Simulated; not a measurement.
Results of a calculation; reference values are marked as such.
Problem. The roentgenium ion Rg20+, 91 electrons, occupied as [Hg] 5f(5/2: 5, 7/2: 4) 6p(1/2: 2, 3/2: 0) (not the ground configuration). Code: a radial shooting solver on a logarithmic mesh with Libxc functionals. Model: Dirac Kohn-Sham, relativistic LDA (MacDonald-Vosko exchange, VWN5 correlation), spin-unpolarised, spherical densities, finite nucleus; Fermi nuclear charge, rms radius 6.05 fm (estimated from 0.836 A^(1/3) + 0.57 fm). Some entries of the table are withheld. Estimate them.

orbital  occ.  eigenvalue (eV)  <r> (bohr)
1s1/2       2        -185471.3     0.01006
2s1/2       2        -37877.80     0.04125
2p1/2       2        -36906.34     0.03212
2p3/2       4        -26812.55     0.04524
3s1/2       2        -10453.57      0.1091
3p1/2       2        -9980.176      0.1009
3p3/2       4        -7540.577      0.1242
3d3/2       4        -6800.843      0.1058
3d5/2       6        -6375.180      0.1122
4s1/2       2        -3279.202         (1)
4p1/2       2              (2)      0.2292
4p3/2       4              (3)      0.2719
4d3/2       4              (4)      0.2630
4d5/2       6              (5)      0.2744
4f5/2       6        -1403.859      0.2532
4f7/2       8        -1370.033      0.2586
5s1/2       2        -1154.968      0.4598
5p1/2       2        -1051.313      0.4667
5p3/2       4        -847.3198      0.5463
5d3/2       4        -694.3838      0.5718
5d5/2       6        -663.8608      0.5940
6s1/2       2        -511.2999      0.8671
5f5/2       5        -478.8405      0.6522
5f7/2       4        -471.6016      0.6632
6p1/2       2        -468.8379      0.9003
6p3/2       0        -407.2831       1.026

Solution. 
(1) 4s1/2 <r> (bohr): 0.2338
(2) 4p1/2 eigenvalue (eV): -3048.006
(3) 4p3/2 eigenvalue (eV): -2353.005
(4) 4d3/2 eigenvalue (eV): -1993.090
(5) 4d5/2 eigenvalue (eV): -1878.576

Time and hardware: the calculation behind this took 0.16 s of wall time on one thread (processor not recorded).
